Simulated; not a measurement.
Gas-phase electronic energies from the program, PBE0-D4/def2-TZVP geometries. CCSD(T)/CBS adds triple-zeta CCSD(T) − MP2 to the extrapolated MP2 energy (def2 sets, frozen cores). This one scheme is used for every species. DFT in def2-TZVPP. B3LYP here is the variant with VWN-RPA as its local correlation; programs differ in this. For Se outer-core shells are correlated without core-valence functions, which leaves a few kJ/mol of doubt a bond. Scalar relativity is left out up to krypton. One conformer a species, not always the lowest.

Reaction (substitution at a C–O bond): `C=COCCO` + `OC[SeH]` → `C=C[Se]CO` + `OCCO`

| level | ΔE (kJ/mol) | difference from CCSD(T)/CBS |
| --- | --- | --- |
| PBE-D4 | -8.7 | 4.6 |
| r2SCAN-D4 | -5.3 | 8.0 |
| PBE0-D4 | -7.4 | 5.9 |
| B3LYP-D4 | -5.6 | 7.7 |
| ωB97X-V | -3.4 | 9.9 |
| ωB97M-V | -5.7 | 7.6 |
| B2PLYP | -7.8 | 5.5 |
| PBE | -7.6 | 5.7 |
| r2SCAN | -5.3 | 8.0 |
| PBE0 | -6.4 | 6.9 |
| B3LYP | -3.5 | 9.8 |
| HF/def2-TZVPP | 2.8 | 16.1 |
| MP2/def2-TZVPP | -18.2 | -4.9 |
| SCS-MP2/def2-TZVPP | -14.8 | -1.5 |
| CCSD/def2-TZVPP | -9.9 | 3.4 |
| CCSD(T)/def2-TZVPP | -11.7 | 1.6 |
| HF/def2-QZVPP | 3.2 | 16.5 |
| MP2/def2-QZVPP | -19.0 | -5.7 |
| SCS-MP2/def2-QZVPP | -15.7 | -2.4 |
| HF/CBS(def2) | 3.2 | 16.5 |
| MP2/CBS(def2) | -19.8 | -6.5 |
| CCSD/CBS(def2) | -11.6 | 1.7 |
| CCSD(T)/CBS | -13.3 | 0 |

Largest T1 diagnostic among the species: 0.012.

In def2-TZVPP, CCSD(T) changes the Hartree–Fock value by −14.5 kJ/mol (the triples alone add −1.7 kJ/mol) and MP2 changes it by −21.0 kJ/mol.

CCSD(T)/CBS has its own doubt, a few kJ/mol and more with outer-core shells, so smaller differences from it don't rank the levels.

Wall times of runs on species here (7 to 14 atoms): PBE-D4/def2-TZVPP single point (4 runs), 1.8 to 8.5 s each on 2 to 4 threads, plus one NVIDIA H100 GPU for one of the runs; PBE0-D4/def2-TZVP vibrational analysis (2 runs), 61 s to 8.1 min each on 2 to 4 threads. They ran on AMD EPYC 7R13 or Arm Neoverse V2 (where recorded). Some hosts and some GPUs were shared with other jobs. The program was a development build.
